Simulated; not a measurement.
C₂H₃BZn (`C#C[BH][ZnH]`). The species carries charge 0 and has multiplicity 1. Geometry: relaxed with PBE0-D4/def2-TZVP.

```xyz
7

C     1.265   -0.037    1.699
C     0.516    0.327    0.816
B    -0.406    0.711   -0.295
Zn   -1.039   -0.721   -1.664
H     1.923   -0.344    2.480
H    -0.750    1.858   -0.348
H    -1.511   -1.795   -2.687
```

(1) What is the dipole moment at ωB97M-V/def2-TZVPP? (An estimate is asked.)

(2) And with PBE, r2SCAN, B3LYP? (An estimate is asked.)

(3) Give the Mulliken charges with ωB97M-V, r2SCAN, PBE in def2-TZVPP. (Best estimate.)

Answers

(1) The program gave: 1.00 D, with components (0.59, 0.06, 0.81) D in this frame, pointing from negative to positive charge.

(2) The calculation gave: PBE 1.15 D, r2SCAN 1.09 D, B3LYP 1.08 D.

(3) The program gave:
```tsv
atom	ωB97M-V	r2SCAN	PBE
C1	-0.02	-0.09	-0.11
C2	-0.21	-0.17	-0.11
B3	-0.12	-0.02	0.00
Zn4	0.13	0.17	0.06
H5	0.24	0.24	0.22
H6	0.08	0.00	0.02
H7	-0.09	-0.13	-0.08
```

B3LYP here is the variant with VWN-RPA as its local correlation; programs differ in this.

Wall-clock times of runs on this molecule (7 atoms): PBE0-D4/def2-TZVPP single point, 3.2 s; B97M-V/def2-TZVPP single point, 9.5 s; PBE0-D4/def2-TZVP relaxation, 38 s; PBE0-D4/def2-TZVP vibrational analysis, 1.8 min. They ran on 2 threads of Arm Neoverse V2. The hosts were shared with other jobs. The program was a development build.
